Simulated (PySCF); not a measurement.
Ligands exchanged one at a time, Ga OCH3-C2H5. Isolated molecules, 0 K electronic values unless said otherwise. One relaxed conformer stands for each flexible species; it need not be the lowest. Strings in code marks are SMILES.

The four lowest singlet excitations (Tamm–Dancoff). Calculation: ωB97X-D3(BJ)/def2-TZVP // PBE0-D3(BJ)/def2-SVP (PySCF). Excitations are Tamm–Dancoff values on a coarser integration grid. The basis has no diffuse functions, so Rydberg states are missing or too high.

```
state  energy (eV)  wavelength (nm)  oscillator strength
-----  -----------  ---------------  -------------------
S1            5.61              221                0.000
S2            6.55              189                0.002
S3            6.70              185                0.067
S4            6.97              178                0.124
```

Problem. Which member gives these states?
A) `C[CH2][Ga]([O]C)[O]C`
B) `C[CH2][Ga]([CH2]C)[CH2]C`
C) `C[CH2][Ga]([CH2]C)[O]C`
D) `C[O][Ga]([O]C)[O]C`

Solution. C, `C[CH2][Ga]([CH2]C)[O]C`
